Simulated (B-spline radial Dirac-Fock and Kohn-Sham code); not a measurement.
Energy-loss ionisation edge P1 (6s) of Pa

System: neutral protactinium, configuration 1s2 2s2 2p6 3s2 3p6 3d10 4s2 4p6 4d10 4f14 5s2 5p6 5d10 5f2 6s2 6p6 6d1 7s2. Method: the first Born approximation with generalised oscillator strengths from a Dirac-Hartree-Slater potential (longitudinal and transverse terms; continuum final states only, so no white lines or fine structure). Computed with a radial B-spline solver. The edge is taken at 49.46 eV (orbital energy of the model).

Input file task.json (cfg lists n, l and occupation; rrms is the nuclear radius in fm):

```json
{"items": [{
  "Z": 91,
  "q": 0,
  "cfg": [[1, 0, 2], [2, 0, 2], [2, 1, 6], [3, 0, 2], [3, 1, 6], [3, 2, 10], [4, 0, 2], [4, 1, 6], [4, 2, 10], [4, 3, 14], [5, 0, 2], [5, 1, 6], [5, 2, 10], [5, 3, 2], [6, 0, 2], [6, 1, 6], [6, 2, 1], [7, 0, 2]],
  "A": 231,
  "rrms": 5.6995,
  "do": "eels",
  "beams": [[60, 20], [60, 100], [80, 50], [100, 5], [100, 50], [100, 100], [120, 5], [120, 50], [120, 100], [200, 10], [200, 50], [200, 100], [300, 5], [300, 100]]
}]}
```

Run with: `python xray2_run.py task.json out`

Generalised oscillator strength df/dE of the whole subshell in 10⁻³ per eV, against momentum transfer:

```
q (1/a₀)  1 eV above  3 eV above  6 eV above  125 eV above
  0.0400        2.81        2.43        1.97         0.327
  0.0695        2.96        2.55        2.06         0.328
   0.121        3.39        2.91        2.34         0.329
   0.210        4.69        3.99        3.19         0.332
   0.365        8.41        7.15        5.72         0.343
   0.634        17.8        15.5        12.8         0.389
    1.10        30.4        28.0        25.2         0.699
    1.91        14.8        15.0        15.3          3.77
    3.33       0.170       0.303       0.493          9.85
    5.78      0.0126      0.0130      0.0136         0.174
    10.0    7.60e-05    0.000105    0.000157        0.0107
    17.5    6.00e-05    6.99e-05    8.69e-05      0.000364
    30.3    1.23e-06    1.50e-06    1.94e-06      7.83e-06
```

As q goes to zero the values tend to the optical oscillator strength. At 125 eV above the edge the largest value on this grid is at q = 3.33 per a₀; a free electron at rest would take up the loss of 174 eV at q = 3.58 per a₀, where the Bethe ridge forms once the loss is well above the edge energy.
